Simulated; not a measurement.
# Molecular dynamics of Nb24H3N

Input:

```yaml
accuracy: low
crystal:
  lattice:
    - [6.6, 0.0, 0.0]
    - [4.95, 7.000357, 0.0]
    - [0.0, 0.0, 21.000357]
  atoms:
    - { symbol: Nb, position: [-0.25, 0.3333333, 0.0476182] }
    - { symbol: Nb, position: [0.25, 0.3333333, 0.0476182] }
    - { symbol: Nb, position: [-0.25, 0.6666667, 0.0476182] }
    - { symbol: Nb, position: [0.25, 0.6666667, 0.0476182] }
    - { symbol: Nb, position: [-0.25, 1.0, 0.0476182] }
    - { symbol: Nb, position: [0.25, 1.0, 0.0476182] }
    - { symbol: Nb, position: [0.0, 0.0, 0.1587331] }
    - { symbol: Nb, position: [0.5, 0.0, 0.1587331] }
    - { symbol: Nb, position: [0.0, 0.3333333, 0.1587331] }
    - { symbol: Nb, position: [0.5, 0.3333333, 0.1587331] }
    - { symbol: Nb, position: [0.0, 0.6666667, 0.1587331] }
    - { symbol: Nb, position: [0.5, 0.6666667, 0.1587331] }
    - { symbol: Nb, position: [-0.25, 0.3333333, 0.269848] }
    - { symbol: Nb, position: [0.25, 0.3333333, 0.269848] }
    - { symbol: Nb, position: [-0.25, 0.6666667, 0.269848] }
    - { symbol: Nb, position: [0.25, 0.6666667, 0.269848] }
    - { symbol: Nb, position: [-0.25, 1.0, 0.269848] }
    - { symbol: Nb, position: [0.25, 1.0, 0.269848] }
    - { symbol: Nb, position: [0.0, 0.0, 0.3809629] }
    - { symbol: Nb, position: [0.5, 0.0, 0.3809629] }
    - { symbol: Nb, position: [0.0, 0.3333333, 0.3809629] }
    - { symbol: Nb, position: [0.5, 0.3333333, 0.3809629] }
    - { symbol: Nb, position: [0.0, 0.6666667, 0.3809629] }
    - { symbol: Nb, position: [0.5, 0.6666667, 0.3809629] }
    - { symbol: "N", position: [0.8457018, 0.2082641, 0.5888647] }
    - { symbol: H, position: [0.7283359, 0.3415357, 0.6069597] }
    - { symbol: H, position: [0.7931876, 0.1274823, 0.6069597] }
    - { symbol: H, position: [1.0155819, 0.1557744, 0.6069597] }
basis:
  ecutwfc: 420.0
kpoints:
  mp_grid: { grid: [2, 2, 1] }
hamiltonian:
  xc: pbe
  dispersion: d3bj
  pseudopotentials: { kind: paw, paw: { folder: soft_1 } }
scf:
  occupations: { method: fermi_dirac, width: 0.05 }
  lower_state_search: "off"
md:
  timestep: 0.5
  n_steps: 500
  ensemble: nve
  initial_velocities: zero
  seed: 498113
  initial_site_velocities:
    - { site: 24, velocity: [0.007281, 0.0, -0.020005] }
    - { site: 25, velocity: [0.007281, 0.0, -0.020005] }
    - { site: 26, velocity: [0.007281, 0.0, -0.020005] }
    - { site: 27, velocity: [0.007281, 0.0, -0.020005] }
  constraints: [{ sites: [0, 1, 2, 3, 4, 5] }]
```

Launched with:

```bash
$ dft run input.yaml --threads 4 --pin off --max-ram 10240MiB --backend cpu --events-out ev --progress --plain --runs-dir out
```

It starts from an unrelaxed structure (largest force component 0.56 eV/Å).

Output, in part (step lines):

```
md step     0: t =     0.00 fs  T =   140.7 K  F+E_penalty+E_count = -109689.51108650 eV  E_kin = 0.399992 eV  conserved = -109689.11109459 eV  (13 SCF iters)
[... lines left out ...]
```

The steps, from the saved trajectory:

```
time (fs)  T (K)  potential energy less start (eV)  conserved less start (meV/atom)
        0    141                             0.000                             0.00
        8    153                            -0.035                             0.00
       16    171                            -0.085                             0.00
       24    195                            -0.154                             0.00
       32    225                            -0.240                            -0.01
       40    253                            -0.319                             0.00
       48    281                            -0.398                             0.00
       56    307                            -0.474                             0.00
       64    334                            -0.550                             0.00
       72    370                            -0.652                             0.00
       80    411                            -0.768                             0.00
       88    449                            -0.876                             0.00
       96    440                            -0.851                            -0.01
      104    317                            -0.502                            -0.01
      112    180                            -0.113                             0.00
      120    280                            -0.396                             0.00
      128    472                            -0.943                            -0.01
      136    550                            -1.163                            -0.01
      144    526                            -1.096                             0.00
      152    465                            -0.923                             0.00
      160    402                            -0.744                             0.00
      168    345                            -0.581                             0.00
      176    298                            -0.448                             0.00
      184    267                            -0.359                             0.00
      192    247                            -0.302                             0.00
      200    236                            -0.271                             0.00
      208    231                            -0.257                             0.00
      216    226                            -0.242                             0.00
      224    215                            -0.211                             0.00
      232    198                            -0.164                             0.00
      240    175                            -0.098                             0.00
      248    150                            -0.027                             0.00
```

All steps were run. The conserved energy stayed within 0.0095 meV per atom of its start (net change -0.0039 meV per atom), so the integration is sound. A run of 0.25 ps of so small a system gives no equilibrium averages. Limits of this set-up: coarse k mesh, slab without dipole correction, low accuracy level.

Mean squared displacements from the first frame to the last: Nb 0.12 Å², N 2.40 Å², H 4.65 Å².

Last frame:

```xyz
28
Lattice="6.6000 0.0000 0.0000 4.9500 7.0004 0.0000 0.0000 0.0000 21.0004" Properties=species:S:1:pos:R:3
Nb 0.000 2.333 1.000
Nb 3.300 2.333 1.000
Nb 1.650 4.667 1.000
Nb 4.950 4.667 1.000
Nb 3.300 7.000 1.000
Nb 6.600 7.000 1.000
Nb 0.003 0.012 3.067
Nb 3.298 0.002 3.063
Nb 1.646 2.335 3.061
Nb 4.944 2.346 3.053
Nb 3.303 4.672 3.023
Nb 6.594 4.676 3.034
Nb -0.007 2.339 5.362
Nb 3.307 2.374 5.371
Nb 1.654 4.691 5.335
Nb 4.958 4.674 5.354
Nb 3.322 7.011 5.368
Nb 6.618 7.000 5.379
Nb 0.054 -0.021 7.497
Nb 3.319 -0.040 7.442
Nb 1.646 2.402 7.433
Nb 4.988 2.380 7.473
Nb 3.329 4.683 7.472
Nb 6.607 4.663 7.487
N 7.378 0.390 11.548
H 8.386 0.570 11.514
H 7.035 0.873 12.376
H 7.284 -0.624 11.706
```

The run took 32 min on 4 threads of Intel(R) Xeon(R) 6975P-C (Granite Rapids), with other jobs on the host, peak memory 3.8 GiB.
